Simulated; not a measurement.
Program: an electronic-structure code. Geometries: PBE0-D4/def2-TZVP. ΔE: electronic, gas phase. CBS: MP2 limit from def2 TZ/QZ plus the TZ coupled-cluster correction, frozen cores. This one scheme is used for every species. DFT in def2-TZVPP. Each species was taken in one conformer, which may not be the lowest.

Reaction (ligand exchange at a B–F bond): `CB(F)CCl` + NH₃ → `CB(N)CCl` + H–F

(1) Is it downhill or uphill in electronic energy at CCSD(T)/CBS, and by how much? (Best estimate.)

(2) What do these levels give: r2SCAN-D4, HF/def2-TZVPP, MP2/def2-TZVPP, HF/def2-QZVPP, MP2/def2-QZVPP, HF/CBS(def2)? (An estimate is asked.)

Largest T1 diagnostic among the species: 0.011.

Results:

(1) The calculation gave: Uphill: ΔE = +10.8 kJ/mol.

(2) The program gave: r2SCAN-D4 20.1, HF/def2-TZVPP 32.6, MP2/def2-TZVPP 9.3, HF/def2-QZVPP 32.7, MP2/def2-QZVPP 7.5, HF/CBS(def2) 32.7 kJ/mol.

In def2-TZVPP, CCSD(T) changes the Hartree–Fock value by −18.5 kJ/mol (the triples alone add −2.0 kJ/mol) and MP2 changes it by −23.2 kJ/mol. The D4 term adds −6.2 kJ/mol with B3LYP and −3.5 kJ/mol with PBE0; it sums over pairs of atoms, weighted by their polarisabilities, and B3LYP, whose exchange is more repulsive, gets the larger term.

B3LYP here is the variant with VWN-RPA as its local correlation; programs differ in this.

Wall times of runs on species here (2 to 12 atoms): PBE0-D4/def2-TZVPP single point (4 runs), 0.15 to 2.1 s each; CCSD(T)/def2-TZVPP single point (4 runs), 0.25 to 99 s each. They ran on 2 to 4 threads of various AMD EPYC, Arm Neoverse and Intel Xeon processors (where recorded). Some hosts were shared, so the times are rough. The program was a development build.
